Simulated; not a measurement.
All-electron atom: Sn3+ in [Ar] 3d10 4s2 4p4 4d10 5s1 5d2 (not the ground configuration).

All-electron calculation, scalar-relativistic Kohn-Sham, BLYP, spin-polarised, spherical densities, point nucleus; open shells are filled with parallel spins first (spin-orbit coupling, left out, can overturn this in heavy ions). Program: a radial shooting solver on a logarithmic mesh with Libxc functionals.

Energy parts (Ry):
| part | energy |
|---|---|
| total | -12335.60486 |
| kinetic | 12880.60661 |
| electron-nucleus | -29652.55547 |
| Hartree | 4762.98323 |
| exchange-correlation | -326.63924 |

Orbitals (lengths in bohr, moments of r in powers of bohr; <r^-3> diverges for s and p1/2):
| orbital | occ. | eigenvalue (Ry) | <r^4> | <r^-3> | <r> |
|---|---|---|---|---|---|
| 1s up | 1 | -2137.309 | 3.404e-06 | - | 0.02905 |
| 1s down | 1 | -2137.260 | 3.404e-06 | - | 0.02905 |
| 2s up | 1 | -326.2065 | 0.0005921 | - | 0.1255 |
| 2s down | 1 | -326.1714 | 0.0005920 | - | 0.1255 |
| 2p up | 3 | -293.3215 | 0.0004257 | 4701 | 0.1096 |
| 2p down | 3 | -293.2729 | 0.0004257 | 4700 | 0.1096 |
| 3s up | 1 | -66.26874 | 0.02643 | - | 0.3393 |
| 3s down | 1 | -66.21898 | 0.02638 | - | 0.3392 |
| 3p up | 3 | -55.51986 | 0.02795 | 870.9 | 0.3376 |
| 3p down | 3 | -55.46403 | 0.02788 | 870.7 | 0.3375 |
| 3d up | 5 | -38.95644 | 0.02539 | 119.8 | 0.3144 |
| 3d down | 5 | -38.89852 | 0.02528 | 119.8 | 0.3142 |
| 4s up | 1 | -13.74227 | 0.7909 | - | 0.8059 |
| 4s down | 1 | -13.53032 | 0.7986 | - | 0.8074 |
| 4p up | 3 | -10.42255 | 1.097 | 165.8 | 0.8640 |
| 4p down | 1 | -10.21995 | 1.112 | 164.8 | 0.8665 |
| 4d up | 5 | -5.53200 | 2.392 | 17.05 | 1.011 |
| 4d down | 5 | -5.35335 | 2.442 | 16.83 | 1.017 |
| 5s up | 1 | -3.37026 | 25.85 | - | 1.948 |
| 5s down | 0 | -3.22956 | 25.47 | - | 1.939 |
| 5p up | 0 | -2.57185 | 44.62 | 24.49 | 2.225 |
| 5p down | 0 | -2.42119 | 44.60 | 25.20 | 2.218 |
| 5d up | 2 | -1.52521 | 141.1 | 2.062 | 2.949 |
| 6s up | 0 | -1.34293 | 415.9 | - | 3.950 |
| 4f up | 0 | -1.22078 | 83.02 | 0.6174 | 2.271 |

The highest occupied level is 5d up at -20.752 eV. The configuration is held as typed, so some empty levels lie below it. Spin moment in Bohr magnetons: 5. Summed over all electrons, <r^2> = 43.03 bohr^2, which gives a Langevin (diamagnetic) susceptibility term of -34.1 x 10^-6 cm^3/mol. The density falls to 0.001 e/bohr^3 at r = 4.39 bohr.

Run time: the calculation behind this took 0.33 s (wall time) on one thread (processor not recorded).
